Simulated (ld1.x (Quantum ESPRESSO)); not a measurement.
Logarithmic derivatives: mendelevium (Md), PAW

Md, PAW, made with ld1.x (Quantum ESPRESSO) 7.5 (PBEsol, fully relativistic). Core [Xe] 4f14 5d10 6s2, reference 5f12 6p6 6d1 7s2 7p0. Waves: 7s (bound): rcut 2.25, rcutus 3.15 bohr; 7s channel at 2.85 Ry: rcut 2.25, rcutus 3.15 bohr; 6p (bound): rcut 2.15, rcutus 2.75 bohr; 7p (bound, empty): rcut 2.15, rcutus 2.75 bohr; 6d (bound): rcut 2.10, rcutus 2.55 bohr; 6d channel at 2.65 Ry: rcut 2.10, rcutus 2.55 bohr; 5f (bound): rcut 0.85, rcutus 0.95 bohr; 5f channel at 3.8 Ry: rcut 0.85, rcutus 0.95 bohr. Local part: all-electron potential smoothed inside 1.40 bohr (lloc = -2). Core correction: Bessel-smoothed model core inside 0.90 bohr. Augmentation charge: PSQ, inside the norm-conserving radii.

Open shells are filled in proportion to 2j + 1 (rel_dist='average').

The phase is arctan(r·u′/u) with u = r·R(r), unwrapped; energies in Ry, scanned from -4 to 5 Ry. A pole is an energy at which the radial function vanishes at the test radius. The pseudo phase is shifted by a multiple of π to meet the all-electron one at the reference energy, and phase errors are pseudo minus all-electron; the curves can meet again beyond the range given. Levels narrower than the energy grid can be missing from the lists of poles.

```tsv
channel	radius (bohr)	reference energy (Ry)	poles, all-electron	poles, pseudo	unbroken range about the reference energy with phases within 0.05 rad	phase error 1 Ry above the reference energy (rad)
s	3.42	-0.37	0.78	0.78, 4.99	below 4.7	-0.001
p1/2	3.42	-0.13	-3.04, 1.62	-3.04, 1.54	below 2.4	-0.006
p3/2	3.42	-0.07	-1.79, 2.43	-1.79, 2.06	below 2.1	-0.039
d3/2	3.42	-0.14	0.30, 4.27	0.30, 4.28	the whole range	+0.000
d5/2	3.42	-0.10	0.43, 4.49	0.43, 4.50	the whole range	+0.000
f5/2	3.42	-0.84	-0.82, 2.72	-0.82, 2.72	the whole range	+0.000
f7/2	3.42	-0.67	-0.66, 2.77	-0.66, 2.77	the whole range	+0.000
```

The ghost test of this file was not conclusive.

Phases in the s channel:

| E (Ry) | all-electron | pseudo |
| --- | --- | --- |
| -4.00 | 1.410 | 1.409 |
| -3.52 | 1.397 | 1.396 |
| -3.04 | 1.379 | 1.378 |
| -2.56 | 1.354 | 1.353 |
| -2.08 | 1.318 | 1.317 |
| -1.60 | 1.255 | 1.254 |
| -1.12 | 1.117 | 1.116 |
| -0.64 | 0.565 | 0.564 |
| -0.16 | -1.053 | -1.053 |
| 0.32 | -1.447 | -1.448 |
| 0.80 | -1.574 | -1.575 |
| 1.28 | -1.652 | -1.653 |
| 1.76 | -1.726 | -1.728 |
| 2.24 | -1.833 | -1.834 |
| 2.72 | -2.078 | -2.078 |
| 3.20 | -3.144 | -3.157 |
| 3.68 | -4.242 | -4.266 |
| 4.16 | -4.488 | -4.518 |
| 4.64 | -4.585 | -4.632 |

The run behind this took 8.1 s on one thread (processor not recorded).
